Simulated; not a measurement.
## How basis sets differ on C16H21B (SMILES C=C(C)[C@]12C[C@](B3/C=C\C=C/[C@H](C)/C=C\3)(C1)C2)

C16H21B: 38 atoms, total charge 0, spin state singlet. As SMILES, `C=C(C)[C@]12C[C@](B3/C=C\C=C/[C@H](C)/C=C\3)(C1)C2`. The coordinates come from a GFN2-xTB relaxation. This is one conformer, not always the lowest.

```csv
atom,x (Å),y (Å),z (Å)
C,-4.7117,1.1102,1.1197
C,-4.1805,0.3898,0.1431
C,-4.9953,-0.2495,-0.9406
C,-2.7191,0.1622,0.0504
C,-1.6307,0.6261,1.0295
C,-0.8602,-0.1371,-0.0897
B,0.6989,-0.3443,-0.1302
C,1.2453,-1.4848,0.7539
C,2.4010,-2.1847,0.6946
C,3.5942,-1.9211,-0.0668
C,4.1709,-0.7332,-0.2787
C,3.6300,0.5694,0.2175
C,4.7297,1.5783,0.5266
C,2.7597,0.9888,-0.9300
C,1.4979,0.5743,-1.0794
C,-1.9912,-1.1959,0.0065
C,-1.7795,0.6109,-1.0878
H,-4.1024,1.5572,1.8865
H,-5.7731,1.2808,1.1897
H,-4.6729,0.1154,-1.9152
H,-4.8535,-1.3298,-0.9259
H,-6.0525,-0.0313,-0.8144
H,-1.4454,1.6967,1.0934
H,-1.6289,0.1708,2.0180
H,0.5152,-1.9128,1.4375
H,2.4638,-3.1100,1.2643
H,4.1123,-2.8074,-0.4166
H,5.0874,-0.6799,-0.8516
H,3.0109,0.3938,1.1012
H,5.3468,1.7580,-0.3519
H,5.3683,1.2090,1.3262
H,4.2944,2.5241,0.8418
H,3.2382,1.6267,-1.6647
H,0.9654,0.9651,-1.9411
H,-2.0367,-1.7973,0.9126
H,-2.1453,-1.8141,-0.8763
H,-1.6279,1.6838,-1.1921
H,-1.9237,0.1417,-2.0597
```

Quantity: the dipole moment, in D. The values are calculated.

| level | kind | program | value (D) | CPU time |
| --- | --- | --- | --- | --- |
| B3LYP/ANO-RCC-MB (sfX2C) | global hybrid | unnamed code | 1.97 | 3.1 min |
| B3LYP/3-21G | global hybrid | unnamed code | 2.00 | 52 s |
| B3LYP/ANO-RCC-VDZ (sfX2C) | global hybrid | unnamed code | 2.04 | 2.1 min |
| B3LYP/6-31G* (spherical functions) | global hybrid | unnamed code | 2.06 | 2.1 min |
| B3LYP/6-31G* (Cartesian functions) | global hybrid | unnamed code | 2.06 | 2.2 min |
| B3LYP/ANO-RCC-VDZP (sfX2C) | global hybrid | unnamed code | 2.03 | 4.7 min |

The values span 1.97 to 2.06 D. Sets without polarisation functions give poor dipoles. Without the sets that lack polarisation functions the rows with a basis span only 2.03 to 2.06 D. Times are those of the runs behind each value, whatever else they computed, on shared processors of several kinds: orders of magnitude only.

Hardware used for the timed runs behind this: 8 threads of Intel Xeon 6975P-C (Granite Rapids). The hosts were shared, and the program was a development build.
